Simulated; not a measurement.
Spin states of KF, started from a rough parent molecule geometry. Each multiplicity (1, 3) was relaxed separately from this start (or a copy with other small noise):

```xyz
2

K     -0.5306    -0.4431    -0.7140
F      0.5306     0.4431     0.7140
```

Charge 0. Energies are electronic, without zero-point terms. Runs at multiplicity 5 are not shown (unconverged, doubtful or too high), so this orders the listed states alone. The multiplicity alone is fixed; the spatial state is the one that the search reached.

Results with r2SCANh/def2-TZVP (unrestricted):

| state | ΔE (kcal/mol) | <S²> | point group | bonding | Hessian |
|---|---|---|---|---|---|
| singlet | 0.0 | 0.00 | C∞v | same bonds | minimum |
| triplet | 111.3 | 2.00 | C∞v | separated K + F (closest contact K···F 4.7 Å) | shallow minimum of a very loose contact (lowest mode 18 cm⁻¹) |

- singlet: Bond lengths (Å): K1–F2 2.191.
- triplet: Shortest distance (Å): K1···F2 4.70.

triplet: Which piece holds the spin is not read from the run.
triplet: Distances between the pieces and their soft modes are only loosely converged.
